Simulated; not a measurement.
Someone proposes this structure and relaxes it. GeCl3(OH), start shape: square pyramidal with the centre at the apex.

```xyz
6

Ge     0.0000     0.3438     0.6058
Cl     1.9530     0.3438    -0.3049
Cl     0.0000     2.2968    -0.3049
Cl    -1.9530     0.3438    -0.3049
O      0.0000    -1.2925    -0.1572
H      0.0000    -2.0356     0.4663
```
Charge 0, spin multiplicity 1.

Q: What does the optimisation end at, by PBE0/def2-TZVP, restricted?

A: After 16 energy evaluations the energy has fallen by 129.9 kcal/mol and the intended bonds are there, in a shape that is tetrahedral. The end point (Cs): first-order saddle, 102i cm⁻¹. The lowest imaginary mode moves mainly H6. The symmetry of the start probably held the run here.
Pushed off the saddle, the structure relaxes by a further 0.17 kcal/mol and now the bonds are those of the previous point, in a shape that is tetrahedral (now against before: another conformation, Cl–Ge–O–H torsions 60/180° against 0/120°). The end point (Cs): minimum.

Final distances Ge1–Cl2 2.109 Å, Ge1–Cl3 2.125 Å, Ge1–Cl4 2.125 Å, Ge1–O5 1.747 Å; angles at Ge1 106, 108, 110, 110, 111, 111°.

Bonds are judged by distance (1.2 times the sum of covalent radii, 1.32 for bridging hydrogen, 1.5 where pieces are held stiffly; atoms across a flat four-ring of two O, N, S or halogen bridges, and doubly bridged s-block atoms, are not joined).

The first relaxation and Hessian took around 7 core-minutes (rough).
